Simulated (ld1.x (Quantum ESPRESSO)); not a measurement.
PBEsol PAW dataset for radium, scalar-relativistic all-electron reference.

* Element: Ra (Z = 88)
* Generator: ld1.x (Quantum ESPRESSO) 7.5
* Type: PAW
* Functional: PBEsol
* Relativity: scalar-relativistic
* Frozen core: [Xe] 4f14 5d10 6s2
* Valence charge: 8
* Reference configuration: 6p6 6d0 7s0 7p0 (charge +2)
* Partial waves: 7s (bound, empty): rcut 2.85, rcutus 3.65 bohr; 7s channel at 0.5 Ry: rcut 2.85, rcutus 3.65 bohr; 6p (bound): rcut 2.65, rcutus 3.35 bohr; 7p (bound, empty): rcut 2.65, rcutus 3.35 bohr; 6d (bound, empty): rcut 2.00, rcutus 2.55 bohr; 6d channel at -0.1 Ry: rcut 2.00, rcutus 2.55 bohr
* Local potential: all-electron potential smoothed inside 2.15 bohr (lloc = -1)
* Core correction: Bessel-smoothed model core inside 1.90 bohr
* Augmentation charge: BESSEL, radius 1.75 bohr

Task: Is the overlap operator S = 1 + Σ q|β⟩⟨β| positive definite (Bessel basis up to 400 Ry)?

Result: No: its lowest eigenvalue is -0.092, in the p channel, so the generalised eigenproblem breaks down once the basis is large enough.

Test run stopped at test 1 of 7 (negative rho).

The ghost test of this file was not conclusive. Its overlap operator is not positive definite in a basis up to 400 Ry (lowest eigenvalue s -0.05, p -0.09), so the file is unfit for use: the generalised eigenproblem breaks down once the basis is large enough, and its test numbers describe a broken file.

Run time: the run behind this took 1 s of wall time on one thread (processor not recorded).
